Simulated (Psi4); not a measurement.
C7H7, charge +1, singlet, at a GFN2-xTB geometry (a state made from the parent by changing its charge), atoms displaced at random by about 0.08 Å a coordinate; B3LYP/STO-3G, gradient run with Psi4 1.11.

Input for Psi4:
```
memory 2 GB

molecule {
1 1
C     1.05621356   -0.63811966    0.71016728
C     1.56719165   -0.29733111   -0.51018059
C     0.37205246    0.67344587   -0.70454762
C    -0.89155798   -0.28640591   -1.14061608
C    -1.30789803   -0.80117538    0.05754701
C    -0.40408376   -0.12181313    1.12096120
C    -0.30428579    1.17082375    0.68130197
H     2.56574815   -0.26108432   -1.09177682
H     0.42740610    1.38858175   -1.56204052
H    -1.28451682   -0.50474591   -2.21076612
H    -1.95972541   -1.74559885    0.17443673
H    -0.80376570   -0.35692925    2.10016433
H     0.43404314    1.76641578    1.25067424
H    -1.11988298    1.73827617    0.63827386
symmetry c1
no_reorient
no_com
}

set {
  basis sto-3g
}

gradient('b3lyp')
print_variables()
```

**Question.** Predict the main parts of the log of this Psi4 run.

**Answer.** 
```
gradient() will perform analytic gradient computation.

   => Loading Basis Set <=

    Name: STO-3G
    Role: ORBITAL
    Keyword: BASIS

         ---------------------------------------------------------
                                   SCF
               by Justin Turney, Rob Parrish, Andy Simmonett
                          and Daniel G. A. Smith
                              RKS Reference
         ---------------------------------------------------------

  ==> Geometry <==

    Molecular point group: c1
    Full point group: C1

    Geometry (in Angstrom), charge = 1, multiplicity = 1:

       Center              X                  Y                   Z               Mass
    ------------   -----------------  -----------------  -----------------  -----------------
         C            1.056213560000    -0.638119660000     0.710167280000    12.000000000000
         C            1.567191650000    -0.297331110000    -0.510180590000    12.000000000000
         C            0.372052460000     0.673445870000    -0.704547620000    12.000000000000
         C           -0.891557980000    -0.286405910000    -1.140616080000    12.000000000000
         C           -1.307898030000    -0.801175380000     0.057547010000    12.000000000000
         C           -0.404083760000    -0.121813130000     1.120961200000    12.000000000000
         C           -0.304285790000     1.170823750000     0.681301970000    12.000000000000
         H            2.565748150000    -0.261084320000    -1.091776820000     1.007825032230
         H            0.427406100000     1.388581750000    -1.562040520000     1.007825032230
         H           -1.284516820000    -0.504745910000    -2.210766120000     1.007825032230
         H           -1.959725410000    -1.745598850000     0.174436730000     1.007825032230
         H           -0.803765700000    -0.356929250000     2.100164330000     1.007825032230
         H            0.434043140000     1.766415780000     1.250674240000     1.007825032230
         H           -1.119882980000     1.738276170000     0.638273860000     1.007825032230

  Running in c1 symmetry.

  Rotational constants: A =      0.14775  B =      0.12038  C =      0.10550 [cm^-1]
  Rotational constants: A =   4429.54727  B =   3608.95242  C =   3162.78103 [MHz]
  Nuclear repulsion =  274.872832130025074

  Charge       = 1
  Multiplicity = 1
  Electrons    = 48
  Nalpha       = 24
  Nbeta        = 24

  ==> Algorithm <==

  SCF Algorithm Type is DF.
  DIIS enabled.
  MOM disabled.
  Fractional occupation disabled.
  Guess Type is SAD.
  Energy threshold   = 1.00e-08
  Density threshold  = 1.00e-08
  Integral threshold = 1.00e-12

  ==> Primary Basis <==

  Basis Set: STO-3G
    Blend: STO-3G
    Number of shells: 28
    Number of basis functions: 42
    Number of Cartesian functions: 42
    Spherical Harmonics?: true
    Max angular momentum: 1

  ==> DFT Potential <==

   => LibXC <=

    Version 7.1.2
    S. Lehtola, C. Steigemann, M. J. T. Oliveira, and M. A. L. Marques,  SoftwareX 7, 1–5 (2018) (10.1016/j.softx.2017.11.002)

   => Composite Functional: B3LYP <=

    B3LYP Hyb-GGA Exchange-Correlation Functional

    P. J. Stephens, F. J. Devlin, C. F. Chabalowski, and M. J. Frisch,  J. Phys. Chem. 98, 11623 (1994) (10.1021/j100096a001)

    Deriv               =              1
    GGA                 =           TRUE
    Meta                =          FALSE

    Exchange Hybrid     =           TRUE
    MP2 Hybrid          =          FALSE

   => Exchange Functionals <=

    0.0800   Slater exchange
    0.7200         Becke 88

   => Exact (HF) Exchange <=

    0.2000               HF

   => Correlation Functionals <=

    0.1900   Vosko, Wilk & Nusair (VWN5_RPA)
    0.8100   Lee, Yang & Parr

   => LibXC Density Thresholds  <==

    XC_HYB_GGA_XC_B3LYP:  1.00E-15

   => Molecular Quadrature <=

    Radial Scheme          =       TREUTLER
    Pruning Scheme         =           NONE
    Nuclear Scheme         =       TREUTLER

[...]
  @DF-RKS Final Energy:  -267.15080114226600
    Total Energy =                       -267.1508011422660047
[...]
         H           -0.803765700000    -0.356929250000     2.100164330000     1.007825032230
         H            0.434043140000     1.766415780000     1.250674240000     1.007825032230
         H           -1.119882980000     1.738276170000     0.638273860000     1.007825032230

  Nuclear repulsion =  274.872832130025074

  ==> Basis Set <==

  Basis Set: STO-3G
    Blend: STO-3G
    Number of shells: 28
    Number of basis functions: 42
    Number of Cartesian functions: 42
    Spherical Harmonics?: true
    Max angular momentum: 1

  ==> DFJKGrad: Density-Fitted SCF Gradients <==

    Gradient:                    1
    J tasked:                  Yes
    K tasked:                  Yes
    wK tasked:                  No
    Integrals threads:           1
    Schwarz Cutoff:          1E-12
    Fitting Condition:       1E-10

   => Auxiliary Basis Set <=

  Basis Set: (STO-3G AUX)
    Blend: DEF2-UNIVERSAL-JKFIT
    Number of shells: 217
    Number of basis functions: 651
    Number of Cartesian functions: 763
    Spherical Harmonics?: true
    Max angular momentum: 4

  ==> DFT Potential <==

   => LibXC <=

    Version 7.1.2
    S. Lehtola, C. Steigemann, M. J. T. Oliveira, and M. A. L. Marques,  SoftwareX 7, 1–5 (2018) (10.1016/j.softx.2017.11.002)

   => Composite Functional: B3LYP <=

    B3LYP Hyb-GGA Exchange-Correlation Functional

    P. J. Stephens, F. J. Devlin, C. F. Chabalowski, and M. J. Frisch,  J. Phys. Chem. 98, 11623 (1994) (10.1021/j100096a001)

    Deriv               =              1
    GGA                 =           TRUE
    Meta                =          FALSE

    Exchange Hybrid     =           TRUE
    MP2 Hybrid          =          FALSE

   => Exchange Functionals <=

    0.0800   Slater exchange
    0.7200         Becke 88

   => Exact (HF) Exchange <=

    0.2000               HF

   => Correlation Functionals <=

    0.1900   Vosko, Wilk & Nusair (VWN5_RPA)
    0.8100   Lee, Yang & Parr

   => LibXC Density Thresholds  <==

    XC_HYB_GGA_XC_B3LYP:  1.00E-15

   => Molecular Quadrature <=

    Radial Scheme          =       TREUTLER
    Pruning Scheme         =           NONE
    Nuclear Scheme         =       TREUTLER

    Blocking Scheme        =         OCTREE
    BS radius alpha        =              1
    Pruning alpha          =              1
    Radial Points          =             75
    Spherical Points       =            302
    Total Points           =         292034
    Total Blocks           =           2225
    Max Points             =            256
    Max Functions          =             42
    Weights Tolerance      =       1.00E-15

  -Total Gradient:
     Atom            X                  Y                   Z
    ------   -----------------  -----------------  -----------------
       1       -0.019633699907    -0.017047435108     0.044174785723
       2       -0.035979154422     0.000313934987    -0.050267835236
       3        0.075930354413    -0.026715100460     0.083377741392
       4        0.011065591919     0.015533433417    -0.006250953717
       5        0.008375896256     0.037849666935     0.040188364456
       6        0.059306537103     0.180659958900    -0.074602249348
       7       -0.159637630665    -0.090076771134     0.043662270390
       8        0.032625579997     0.009626500373    -0.017505676432
       9       -0.027186784810    -0.008812602325    -0.013976783148
      10       -0.015953714863    -0.012822289394    -0.035768701161
      11       -0.015734669835    -0.035920011083    -0.006366512126
      12       -0.009783006593     0.002931234273    -0.025153956266
      13       -0.002649274059    -0.000177217174    -0.000322939218
      14        0.099242559309    -0.055313274029     0.018811926058

  Variable Map:
  ----------------------------------------------------------------------------
[...]
  Array Variable Map:
  ----------------------------------------------------------------------------
[...]
[...]
```
